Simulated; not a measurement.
Results of a calculation; reference values are marked as such.
Species: Rn XXXV. Configuration: [Kr] 4d10 4f6 (the NIST ground configuration). Level of theory: scalar-relativistic Kohn-Sham, BLYP, spin-polarised, spherical densities, finite nucleus; open shells are filled with parallel spins first (spin-orbit coupling, left out, can overturn this in heavy ions); Fermi nuclear charge, rms radius 5.6915 fm (a radial shooting solver on a logarithmic mesh with Libxc functionals).

X-ray form factor f0, the Fourier transform of the density (f0(0) = 52):

| sin(theta)/lambda (1/angstrom) | f0 (electrons) |
|---|---|
| 0.05 | 51.924 |
| 0.1 | 51.699 |
| 0.15 | 51.326 |
| 0.2 | 50.812 |
| 0.25 | 50.161 |
| 0.3 | 49.384 |
| 0.4 | 47.486 |
| 0.5 | 45.211 |
| 0.6 | 42.659 |
| 0.8 | 37.150 |
| 1 | 31.727 |
| 1.25 | 25.877 |
| 1.5 | 21.453 |
| 2 | 16.258 |

Run time: the run behind this took 0.19 s on one thread (processor not recorded).
